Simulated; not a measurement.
`CN([SiH3])[SiH2]O` + H–F → `CN([SiH3])[SiH2]F` + H₂O  (ligand exchange at the Si–O bond)

Computed with an electronic-structure code on PBE0-D4/def2-TZVP structures; ΔE is electronic, products minus reactants. CBS: MP2 limit from def2 TZ/QZ plus the TZ coupled-cluster correction, frozen cores. This one scheme is used for every species. Functionals use def2-TZVPP. B3LYP here is the variant with VWN-RPA as its local correlation; programs differ in this. One conformer a species, not always the lowest.

`CN([SiH3])[SiH2]O`:

```xyz
14

C     1.453   -0.494   -0.318
N     0.202    0.203   -0.033
Si    0.209    1.241    1.351
Si   -1.208   -0.189   -0.935
O    -2.075   -1.481   -0.394
H     1.431   -0.930   -1.321
H     1.652   -1.302    0.396
H     2.303    0.196   -0.285
H     1.262    2.283    1.194
H    -1.128    1.870    1.474
H     0.523    0.488    2.599
H    -2.149    0.946   -0.845
H    -0.743   -0.471   -2.322
H    -1.732   -2.360   -0.561
```

H–F:

```xyz
2

F     0.324    0.072    0.318
H    -0.324   -0.072   -0.318
```

`CN([SiH3])[SiH2]F`:

Cartesian coordinates in Å:
```
C -0.140 -0.219 -1.494
N -0.052 -0.067 -0.040
Si 1.433 -0.590 0.688
Si -1.303 0.748 0.783
F -1.210 2.341 0.628
H 0.486 0.510 -2.020
H 0.176 -1.221 -1.800
H -1.170 -0.083 -1.834
H 1.647 -2.035 0.401
H 1.342 -0.358 2.149
H 2.596 0.154 0.130
H -1.204 0.451 2.228
H -2.602 0.370 0.180
```

H₂O:

Z-matrix (Å, degrees):
```
O
H 1 0.960
H 1 0.960 2 105.1
```

Question: Is it downhill or uphill in electronic energy at CCSD(T)/CBS, and by how much? (An estimate is asked.)

Answer: The calculation gave: Downhill: ΔE = -49.0 kJ/mol.

Question: What do these levels give: PBE-D4, B3LYP-D4, ωB97X-V, ωB97M-V, r2SCAN, HF/def2-TZVPP, MP2/def2-TZVPP, SCS-MP2/def2-TZVPP, CCSD/def2-TZVPP, CCSD(T)/def2-TZVPP, HF/def2-QZVPP, CCSD/CBS(def2)? (Estimate.)

Answer: the program gave: PBE-D4 -46.4, B3LYP-D4 -49.5, ωB97X-V -50.1, ωB97M-V -49.4, r2SCAN -50.7, HF/def2-TZVPP -56.2, MP2/def2-TZVPP -45.8, SCS-MP2/def2-TZVPP -48.6, CCSD/def2-TZVPP -48.9, CCSD(T)/def2-TZVPP -47.4, HF/def2-QZVPP -57.6, CCSD/CBS(def2) -50.5 kJ/mol.

Largest T1 diagnostic among the species: 0.011.

In def2-TZVPP, CCSD(T) changes the Hartree–Fock value by +8.8 kJ/mol (the triples alone add +1.5 kJ/mol) and MP2 changes it by +10.4 kJ/mol. The D4 term adds +3.6 kJ/mol with B3LYP and +2.1 kJ/mol with PBE0; it sums over pairs of atoms, weighted by their polarisabilities, and B3LYP, whose exchange is more repulsive, gets the larger term.

Wall-clock times of runs on species here (2 to 14 atoms): B97M-V/def2-TZVPP single point (3 runs), 0.45 to 12 s each on 2 to 4 threads; PBE-D4/def2-TZVPP single point (4 runs), 0.2 to 7 s each on 2 to 4 threads, plus one NVIDIA H100 GPU for one of the runs; wB97M-V/def2-TZVPP single point (4 runs), 0.55 to 15 s each on 2 to 4 threads, plus one NVIDIA H100 GPU for one of the runs; MP2/def2-QZVPP single point (2 runs), 13 to 32 s each on 2 to 4 threads, plus one NVIDIA H100 GPU for one of the runs. They ran on AMD EPYC 7R13 or Arm Neoverse V2 (where recorded). Some hosts and some GPUs were shared with other jobs. The program was a development build.
